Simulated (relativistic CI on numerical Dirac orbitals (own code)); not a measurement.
# Fm LXXXI: q coefficients and field-shift factors

Method of calculation: Dirac-Coulomb-Breit CI, orbitals from a KLI potential per configuration, derivatives by finite differences, unscaled Slater integrals, QED left out (own radial code, finite nucleus).

Configuration list (outside the closed core [Ne]): 3s²3p⁶3d², 3s²3p⁵3d³, 3s²3p⁴3d⁴, 3s3p⁶3d³, 3s3p⁵3d⁴, 3s²3p⁶3d4s, 3s²3p⁶3d4p, 3s²3p⁶4s². Levels of other configurations are missing.

With x = (α/α₀)² − 1 an excitation energy changes as ω = ω₀ + qx; K = 2q/ω₀ is the relative enhancement. Terms are leading LS components, so labels can repeat. The field-shift factor is F = δν/δ⟨r²⟩ for the transition from the lowest level.

Lowest level 3s²3p⁶3d² ³F2.

```tsv
Level	ω₀ (cm⁻¹)	q (cm⁻¹)	F (GHz/fm²)
3s²3p⁶3d² ³P0	297952	43170	7.69
3s²3p⁶3d² ³F3	2435060	2.575e+06	294
3s²3p⁶3d² ³P2	2558236	2.581e+06	292
3s²3p⁶3d² ¹G4	2596925	2.563e+06	297
3s²3p⁶3d² ³P1	2629837	2.607e+06	293
3s²3p⁵3d³ ³D°2	3377060	371200	205
3s²3p⁵3d³ ³P°1	3465219	400700	208
3s²3p⁵3d³ ³P°0	3491726	393200	201
3s²3p⁵3d³ ³F°3	3492320	358100	210
3s²3p⁶3d² ³F4	4961950	5.15e+06	588
3s²3p⁶3d² ¹D2	5072599	5.174e+06	587
3s²3p⁶3d² ¹S0	5354900	5.194e+06	600
3s²3p⁵3d³ ⁵F°3	5690538	2.925e+06	507
3s²3p⁵3d³ ⁵G°4	5755483	2.911e+06	514
3s²3p⁵3d³ ³P°2	5776968	2.929e+06	501
3s²3p⁵3d³ ⁵D°2	5826574	2.948e+06	501
3s²3p⁵3d³ ³H°6	5830835	2.854e+06	522
3s²3p⁵3d³ ⁵D°1	5833594	2.944e+06	485
3s²3p⁵3d³ ³G°5	5843442	2.883e+06	520
3s²3p⁵3d³ ³G°3	5860506	2.92e+06	497
3s²3p⁵3d³ ⁵D°0	5862822	2.94e+06	489
3s²3p⁵3d³ ³F°4	5863939	2.903e+06	495
3s²3p⁵3d³ ³G°4	5938188	2.904e+06	504
```

At this charge energies of transitions that change n are usually good to better than 1 %, and those within a shell (Δn = 0) to a few per cent.

Question: Which transition from the lowest level has the largest |K|?

Answer: 3s²3p⁶3d² ³F3 at 2435060 cm⁻¹, K = 2.11.
